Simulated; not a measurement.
A CCSD(T) single point on C2H7AlOSi (`O[SiH]1C[CH2][AlH]1`).

```yaml
crystal:
  periodic: [false, false, false]
  atoms:
    - {symbol: O, position_ang: [-2.045081, 0.721553, 0.964009]}
    - {symbol: Si, position_ang: [-0.392351, 0.577970, 1.086498]}
    - {symbol: C, position_ang: [0.322367, -0.965825, 0.218576]}
    - {symbol: C, position_ang: [0.570863, -0.520920, -1.249290]}
    - {symbol: Al, position_ang: [0.749685, 1.420313, -0.895083]}
    - {symbol: H, position_ang: [-2.570167, 0.238744, 1.604522]}
    - {symbol: H, position_ang: [-0.019525, 0.628982, 2.536684]}
    - {symbol: H, position_ang: [-0.270182, -1.882995, 0.307977]}
    - {symbol: H, position_ang: [1.281573, -1.163700, 0.716478]}
    - {symbol: H, position_ang: [1.353105, -1.086552, -1.761095]}
    - {symbol: H, position_ang: [-0.346561, -0.658493, -1.837860]}
    - {symbol: H, position_ang: [1.443176, 2.635825, -1.657516]}
basis:
  gaussian: {orbitals: def2-SVP}
correlation: {method: ccsd_t}
```

```sh
$ dft run in.yaml --threads 4 --pin off --events-out ev --progress --plain
```

Log, shortened:

```
Functional definition: HF
1109 factors; integrals over basis functions are off by at most 1.3e-3 eV
mean field evaluation 1: about -18641.9636 eV, gradient 4.1e1 eV
mean field evaluation 2: about -18641.9675 eV, gradient 4.1e1 eV
mean field evaluation 4: about -18646.2129 eV, gradient 3.6e0 eV
mean field evaluation 8: about -18646.2688 eV, gradient 4.1e-4 eV
mean field -18646.26880006 eV, -685.2377395072 hartree, gradient 1.1e-6 eV, S^2 0.000000; 0 other end points of the search recorded, 0 dependent functions left out
13 core orbitals not correlated: weight in the atoms' cores, before any rotation towards them, 1.000 or more for the frozen orbitals, at most 0.000 for the correlated occupied ones
reference -18646.26880006 eV, -685.2377395072 hartree; 14, 14 occupied and 86, 86 virtual orbitals, 1109 factors
second order -16.95473500 eV of doubles, -0.00000000 eV of singles
cycle   1  -17.83312219 eV  change   -8.8e-1 eV  update   9.6e-2
cycle   2  -18.33030134 eV  change   -5.0e-1 eV  update   2.9e-2
cycle   3  -18.42391109 eV  change   -9.4e-2 eV  update   1.3e-2
cycle   4  -18.42074564 eV  change    3.2e-3 eV  update   3.3e-3
cycle   5  -18.42038029 eV  change    3.7e-4 eV  update   1.3e-3
cycle   6  -18.42046262 eV  change   -8.2e-5 eV  update   4.5e-4
cycle   7  -18.42029101 eV  change    1.7e-4 eV  update   2.0e-4
cycle   8  -18.42024424 eV  change    4.7e-5 eV  update   9.2e-5
cycle   9  -18.42026520 eV  change   -2.1e-5 eV  update   4.2e-5
cycle  10  -18.42025850 eV  change    6.7e-6 eV  update   1.8e-5
perturbative correction -0.53679596 eV, -0.0197268875 hartree
Total energy: -18665.22585451 eV, -685.9343984087 hartree
```

Run time 5.5 s (4 threads of a server CPU on a shared host); peak host memory 0.53 GiB.

The correlation energy is -18.957 eV, 2.8 % of it from (T); the T1 diagnostic reads 0.0112.

Hardware used for the timed runs behind this: 4 threads of Arm Neoverse V1 (where recorded). Some machines were shared with other jobs. The program was a development build.
